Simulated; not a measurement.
Species: the neptunium ion Np83+. Configuration: [He] 2s2 2p5 5d1 (not the ground configuration).

Calculated with a radial shooting solver on a logarithmic mesh with Libxc functionals: Dirac Kohn-Sham, BLYP, spin-unpolarised, spherical densities, finite nucleus; open shells fill j = l - 1/2 first; Fermi nuclear charge, rms radius 5.7436 fm.

Energy parts (hartree):
total: -17834.3320
kinetic: 23504.5733
electron-nucleus: -42126.2521
Hartree: 964.2684
exchange-correlation: -176.9216

Orbitals (lengths in bohr, moments of r in powers of bohr):
orbital  occ.  eigenvalue (hartree)       <r^4>      <r>
1s1/2       2             -4705.070   1.840e-07  0.01342
2s1/2       2             -1133.700  0.00002297  0.05465
2p1/2       2             -1112.479  0.00001286  0.04405
2p3/2       3             -957.5429  0.00002409  0.05394
5d3/2       1             -145.4807     0.04251   0.3932
5d5/2       0             -143.4197     0.04601   0.4043

The highest occupied level is 5d3/2 at -3958.7 eV. The density falls to 0.001 e/bohr^3 at r = 0.85 bohr.

Time and hardware: the calculation behind this took 0.08 s (wall time) on one thread (processor not recorded).
